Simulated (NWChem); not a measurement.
```csv
,SMILES,formula,geometry optimised at
A,O[SiH2]/C=C/Cl,C2H5ClOSi,PBE0/def2-SVP
B,N#CCC[SiH3],C3H7NSi,PBE0/def2-SVP
C,[NH2][ZrH3],ZrNH5,PBE0/def2-SVP
D,[OH][Al]([I])[I],AlHOI2,PBE-D3(BJ)/def2-SVP
```

Task: Rank by dipole moment, lowest first, as NWChem gives it at PBE/def2-SVP; def2 core potentials past Kr. Flexible species stand in one conformer each, which need not be the lowest.

Result: A (1.20 D), D (1.53 D), C (2.54 D), B (3.73 D)
